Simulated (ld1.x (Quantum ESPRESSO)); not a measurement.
Transferability test, ultrasoft potential for protactinium

ld1.x (Quantum ESPRESSO) 7.5 input, shortened:

```
&input
   title='Pa', zed=91., rel=1, dft='PBESOL', iswitch=3,
   config='[Rn] 5f2 6d1 7s1 7p0'
 /
 &inputp
   pseudotype=3, tm=.true., lloc=-1, rcloc=3.35,
   nlcc=.false.,
   which_augfun='PSQ', rmatch_augfun=0.95
 /
8
6S  1  0   2.00   0.00  1.95  2.30  0.0
7S  2  0   1.00   0.00  1.95  2.30  0.0
6P  2  1   6.00   0.00  2.35  2.85  0.0
7P  3  1   0.00   0.00  2.35  2.85  0.0
6D  3  2   1.00   0.00  3.80  4.65  0.0
6D  3  2   0.00   3.00  3.80  4.65  0.0
5F  4  3   2.00   0.00  0.95  1.20  0.0
5F  4  3   0.00   1.45  0.95  1.20  0.0
 &test
   configts(1)='5f2 6s2 6p6 6d1 7s1 7p0'
 /
```

Energies are relative to the spin-unpolarised reference configuration 5f2 6s2 6p6 6d1 7s1 7p0; without spin polarisation the order of configurations can differ from experiment.

```tsv
valence configuration	charge	ΔE all-electron (eV)	error AE − PS (meV)
5f2 6s2 6p6 6d1 7s2 7p0	0	-6.628	+12
5f2 6s2 6p6 6d1 7s0 7p0	+2	11.812	+11
5f2 6s2 6p6 6d0 7s0 7p0	+3	29.665	-5.0
5f3 6s2 6p6 6d1 7s0 7p0	+1	2.061	+58
5f2 6s2 6p6 6d1 7s1.5 7p0	+0.5	-3.935	+4.6
5f2 6s2 6p6 6d1.5 7s1.5 7p0	0	-5.707	+14
5f2 6s2 6p5 6d1 7s2 7p0	+1	20.071	+11
```

Levels in the configuration 5f3 6s2 6p6 6d1 7s0 7p0:

```
level  all-electron (eV)  pseudo (eV)
   5f             -4.826       -4.959
   6s            -48.114      -47.952
   6p            -25.456      -25.360
   6d             -6.232       -6.253
```

ld1.x printed “convergence not achieved” for 2 of the counted tests; their residual had stalled under 1e-8, short of the target of 1e-14.

Run time: the calculation behind this needed 5.3 s of wall time on one thread (processor not recorded).
